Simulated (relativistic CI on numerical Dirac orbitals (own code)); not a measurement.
**Ac3+: O4,5 absorption edge**

Computed with this model: Dirac-Coulomb-Breit CI, KLI orbitals optimised for each configuration, QED by a radiative potential, valence Slater integrals scaled by 0.8, multiplet model of core-to-valence dipole absorption; configurations [Xe] 4f14 5d10 6s2 6p6 → [Xe] 4f14 5d9 5f 6s2 6p6; 10 K; Lorentzian 1 eV and Gaussian 0.3 eV FWHM. Energies are those of the free ion, without screening or charge transfer. The branching ratio is the share of the lower-energy edge in the whole absorption, uncertain by about 0.02 where the edges overlap. S is read from ⟨S²⟩ = S(S + 1).

free ion: ground-state S = 0.00, centroid 96.91 eV. Peaks (eV, height): 84.5 (6), 97.8 (100).

Strongest unbroadened transitions for free ion:

| Energy (eV) | Relative strength |
| --- | --- |
| 80.19 | 0.1 |
| 84.51 | 5.8 |
| 97.65 | 100.0 |
